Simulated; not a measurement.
PBE against PBE0 for Al(Me)2 (SMILES [CH3][Al][CH3]), multiplicity 2. Each level is taken at its own relaxed geometries (where no basis is named, def2-TZVP; DFT functionals carry a dispersion term only where D3 is named).

The structure compared is the lowest at PBE0 among those that both levels reach and that pass the checks made (modes over 15 cm⁻¹, clear bonding, no singlet with degenerate open orbitals and, where defined, T1 under 0.022 for singlets or 0.03 for open shells and <S²> within 0.1 of the pure value). Its geometry at PBE0:

```xyz
9

Al     0.6648    -0.2833     0.7696
C      1.3214     0.1245    -1.0438
H      1.0428     1.1500    -1.3142
H      0.8379    -0.5407    -1.7691
H      2.4019     0.0248    -1.1591
C     -1.2737    -0.1449     1.0991
H     -1.6143     0.8723     0.8719
H     -1.5697    -0.3817     2.1223
H     -1.8111    -0.8210     0.4234
```
Charge 0, spin multiplicity 2.

```csv
quantity,PBE,PBE0,PBE − PBE0
mean C–Al bond (Å),1.985,1.971,+0.014
mean C–H bond (Å),1.102,1.095,+0.007
highest mode (cm⁻¹),3060,3139,-79
harmonic zero-point energy (kcal/mol),42.38,43.61,-1.23
```

The ab initio and DFT runs are unrestricted. Only some starts were tried; other isomers or loose complexes may lie lower. Modes are matched by rank, not by symmetry. 

PBE0 is itself an approximate functional, so these are differences between two approximations. Differences are taken before rounding.
Like structures have the same bonds, angles within 12° and torsions within 30°; open shells and d-metal species must also agree within 0.045 Å and 12 % in the top mode, and such a diatomic may not be both longer by over 0.015 Å and stiffer by over 3 % at one level, to screen out the grossest mismatches of electronic state.
Bonds are judged by distance (1.2 times the sum of covalent radii, 1.32 for bridging hydrogen, 1.5 where pieces are held stiffly; atoms across a flat four-ring of two O, N, S or halogen bridges, and doubly bridged s-block atoms, are not joined).
